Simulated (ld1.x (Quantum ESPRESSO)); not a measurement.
Transferability test, RRKJ potential for Sb (Z = 51)

```json
{
 "Element": "Sb",
 "Generator": "ld1.x (Quantum ESPRESSO) 7.5",
 "Type": "norm-conserving RRKJ (Kleinman–Bylander form)",
 "Functional": "PBE",
 "Relativity": "fully relativistic",
 "Frozen core": "[Ar] 3d10",
 "Valence charge": "23",
 "Reference configuration": "4s2 4p6 4d10 5s2 5p3",
 "Partial waves": "4s (bound): rc 1.25 bohr; 4p (bound): rc 1.00 bohr; 4d (bound): rc 1.70 bohr",
 "Local potential": "the d channel",
 "Core correction": "a·sin(br)/r model core inside 0.70 bohr",
 "rho0": "0.005"
}
```

Open shells are filled in proportion to 2j + 1 (rel_dist='average').

Occupied shells without a wave of their own: 5p, 5s. They enter only through the test configuration that unscreens the potential, and ld1.x also counts them in the model core charge.

Energies are relative to the spin-unpolarised reference configuration 4s2 4p6 4d10 5s2 5p3; without spin polarisation the order of configurations can differ from experiment. The d channel is local and has no spin–orbit splitting in the pseudo-atom.

ld1.x takes every shell without a wave as core, so the model core holds the 5p, 5s electrons as well and exchange and correlation see them twice. This cancels in the reference configuration, but the file is broken for other ones, and its errors say nothing about a proper core correction.

```json
{"valence configuration": "4s2 4p6 4d10 5s2 5p2", "charge": "+1", "ΔE all-electron (eV)": "8.333", "error AE − PS (meV)": "+142"}
{"valence configuration": "4s2 4p6 4d10 5s2 5p1", "charge": "+2", "ΔE all-electron (eV)": "24.322", "error AE − PS (meV)": "+132"}
{"valence configuration": "4s2 4p6 4d10 5s2 5p0", "charge": "+3", "ΔE all-electron (eV)": "48.761", "error AE − PS (meV)": "-103"}
{"valence configuration": "4s2 4p5 4d10 5s2 5p3", "charge": "+1", "ΔE all-electron (eV)": "110.166", "error AE − PS (meV)": "-21"}
{"valence configuration": "4s2 4p6 4d10 5s1 5p0", "charge": "+4", "ΔE all-electron (eV)": "93.052", "error AE − PS (meV)": "-744"}
{"valence configuration": "4s2 4p6 4d10 5s2 5p3.3", "charge": "-0.3", "ΔE all-electron (eV)": "-1.163", "error AE − PS (meV)": "-60"}
{"valence configuration": "4s2 4p6 4d10 5s0 5p5", "charge": "0", "ΔE all-electron (eV)": "16.377", "error AE − PS (meV)": "-459"}
```

Levels in the configuration 4s2 4p5 4d10 5s2 5p3:

```
   level  all-electron (eV)  pseudo (eV)
4s j=1/2           -165.954     -165.995
4p j=1/2           -124.619     -124.643
4p j=3/2           -115.832     -115.853
4d j=3/2            -49.977      -49.120
4d j=5/2            -48.653      -49.120
5s j=1/2            -22.982      -23.053
5p j=1/2            -14.145      -13.878
5p j=3/2            -13.270      -13.040
```

The potential misses its own reference levels by up to 0.8 eV.

Run time: the calculation behind this needed 2.1 s (wall time) on one thread (processor not recorded).
